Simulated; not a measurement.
The numbers below are computed, except where a source is named.
Ra I, 88 electrons, occupied as [Rn] 7s2 (the NIST ground configuration). Level of theory: scalar-relativistic Kohn-Sham, MS2 meta-GGA, spin-polarised, spherical densities, finite nucleus; meta-GGA in the generalised Kohn-Sham scheme; Fermi nuclear charge, rms radius 5.7211 fm (a radial shooting solver on a logarithmic mesh with Libxc functionals).

Unscreened Slater integrals over Kohn-Sham orbitals (hartree). They are taken over the spin-up orbitals.

integral       value
F0(7s,7s)    0.18734
F0(7s,6p)    0.23153
G1(7s,6p)   0.020187
F0(7s,6s)    0.23612
G0(7s,6s)  0.0081931
F0(6p,6p)    0.43119
F2(6p,6p)    0.23542
F0(6p,6s)    0.47243
G1(6p,6s)    0.29579
F0(6s,6s)    0.53398

Cost: the calculation behind this took 0.36 s of wall time on one thread (processor not recorded).
